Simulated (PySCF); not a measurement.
Intended: Cl2Hg, triplet, geometry from GFN2-xTB (such geometries of metal compounds can be far from the true shape) (a higher spin typed on purpose: for a closed-shell molecule this is an excited state) (core potentials on Hg), B3LYP/def2-SVP, IEF-PCM(water) in PySCF.

Here is a job for PySCF.
```python
from pyscf import gto, scf, dft, solvent

mol = gto.Mole()
mol.atom = '''
    Hg    0.284765   -0.616798    0.275319
    Cl    0.359035    1.548700   -1.493959
    Cl   -1.699106    1.353879    0.198342
'''
mol.basis = 'def2-svp'
mol.ecp = {'Hg': 'def2-svp'}
mol.charge = 0
mol.spin = 2
mol.verbose = 3
mol.build()

mf = dft.UKS(mol)
mf.xc = 'b3lyp'
mf = mf.PCM()
mf.with_solvent.method = 'IEFPCM-SMD'
mf.with_solvent.eps = 78.3553
mf.kernel()
```

It wrote (shortened):

```
WARN: PCM is an experimental feature. It is still in testing.
Features and APIs may be changed in the future.

Traceback (most recent call last):
  File "input.py", line 21, in <module>
  File "<string>", line 2, in kernel
  File "site-packages/pyscf/scf/hf.py", line 2099, in scf
  File "site-packages/pyscf/scf/hf.py", line 132, in kernel
  File "site-packages/pyscf/solvent/_attach_solvent.py", line 88, in get_veff
  File "site-packages/pyscf/solvent/ddcosmo.py", line 764, in kernel
  File "site-packages/pyscf/solvent/pcm.py", line 470, in _get_vind
  File "site-packages/pyscf/solvent/pcm.py", line 445, in build
RuntimeError: Unknown implicit solvent model: IEFPCM-SMD
```

### Question
Diagnose this run.

### Answer
The model's name is misspelt. The run stops with an error: `RuntimeError: Unknown implicit solvent model: IEFPCM-SMD`. Mend: 'IEF-PCM'.
```diff
 mf = mf.PCM()
-mf.with_solvent.method = 'IEFPCM-SMD'
+mf.with_solvent.method = 'IEF-PCM'
 mf.with_solvent.eps = 78.3553
```
The mended run converges to -1073.65658 Eh.
